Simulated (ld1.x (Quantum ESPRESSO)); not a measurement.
**Building the RRKJ potential for polonium (BP86, fully relativistic).**

Po, norm-conserving RRKJ (Kleinman–Bylander form), made with ld1.x (Quantum ESPRESSO) 7.5 (BP86, fully relativistic). Core [Xe] 4f14, reference 5d10 6s2 6p2.5 (charge +1.5). Waves: 6s (bound): rc 1.65 bohr; 5d (bound): rc 1.35 bohr; 6p (bound): rc 1.90 bohr. Local part: the p channel. Core correction: Bessel-smoothed model core inside 0.95 bohr. rho0 = 0.005.

Open shells are filled in proportion to 2j + 1 (rel_dist='average').

Poles of the logarithmic derivatives, all-electron (AE) and pseudo (PS). s: poles at 1.3 (AE) and -1.0, 2.4 (PS) Ry. p1/2: poles at 3.1 (AE) and 2.7 (PS) Ry. p3/2: poles at 4.5 (AE) and 2.7 (PS) Ry. d3/2: poles at -3.1 (AE) and -3.1 (PS) Ry. d5/2: poles at -2.8 (AE) and -2.8 (PS) Ry. Test radius 2.04 bohr.

- Cutoffs needed: 90 Ry and 160 Ry (the cutoffs (Ry, on a coarse ladder) from which the occupation-weighted sum of valence levels, in a spherical-Bessel basis at the reference potential, stays within 10 and 1 mRy of its value at 400 Ry)
- Ghost test: no extra level below or beside the all-electron valence levels (s, d3/2, d5/2, p1/2, p3/2, f tested) (spherical-Bessel basis up to 400 Ry, 20 bohr box)
- Largest excitation error: -827 meV (all-electron minus pseudo) for 5d9 6s2 6p5, out of 7 test configurations

Cost: the calculation behind this took 1.7 s of wall time on one thread (processor not recorded).
